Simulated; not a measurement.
Predict a relaxed structure of MnN tetracyanoporphyrin (C₂₄H₈MnN₉), charge 0, singlet, at r2SCAN-D4/def2-SVP.


```xyz
42

N    -2.479    3.587   -4.155
C    -1.998    2.892   -3.351
C    -1.407    2.041   -2.368
C    -0.600    2.634   -1.390
C    -0.319    4.046   -1.341
C     0.497    4.237   -0.265
C     0.701    2.938    0.323
N     0.035    1.961   -0.375
C     1.496    2.720    1.455
C     2.114    3.854    2.065
N     2.619    4.780    2.562
C     1.737    1.461    2.019
C     2.590    1.253    3.160
C     2.579   -0.088    3.407
C     1.720   -0.675    2.412
N     1.215    0.277    1.560
C     1.458   -2.048    2.331
C     2.059   -2.901    3.307
N     2.551   -3.597    4.102
C     0.656   -2.642    1.348
C     0.431   -4.062    1.259
C    -0.385   -4.253    0.183
C    -0.644   -2.947   -0.364
N     0.003   -1.966    0.347
C    -1.445   -2.727   -1.492
C    -2.053   -3.863   -2.110
N    -2.548   -4.790   -2.615
C    -1.678   -1.469   -2.062
C    -2.474   -1.270   -3.246
C    -2.463    0.071   -3.492
C    -1.661    0.666   -2.455
N    -1.176   -0.282   -1.589
H    -0.700    4.780   -2.049
H     0.935    5.163    0.105
H     3.126    2.041    3.688
H     3.104   -0.645    4.182
H     0.856   -4.802    1.935
H    -0.779   -5.185   -0.219
H    -2.964   -2.064   -3.807
H    -2.942    0.622   -4.300
Mn   -0.291    0.042    0.214
N    -1.474    0.211    1.082
```
Point group C4v (tolerance 0.1 Å). The metal has 5 neighbours: N 2.03 Å, N 2.03 Å, N 2.03 Å, N 2.03 Å, N 1.48 Å. This is one stationary point.

Single mean-field runs in def2-SVP are fitted with def2-universal-jkfit. The restricted singlet is unstable towards broken spin symmetry in Hartree–Fock (as tested in another run); at r2SCAN-D4/def2-SVP this wasn't settled.

Timing: the r2SCAN-D4/def2-SVP relaxation behind this (42 atoms in its input) took 39 s on one NVIDIA H100 GPU, with 2 threads of AMD EPYC 7R13. The command was `dft run in.yaml --threads 2 --pin off --events-out ev --progress --plain --max-ram 31744MiB --backend cuda --devices 0, --max-vram 18GiB`. The host and GPU were shared with other jobs. The program was a development build.
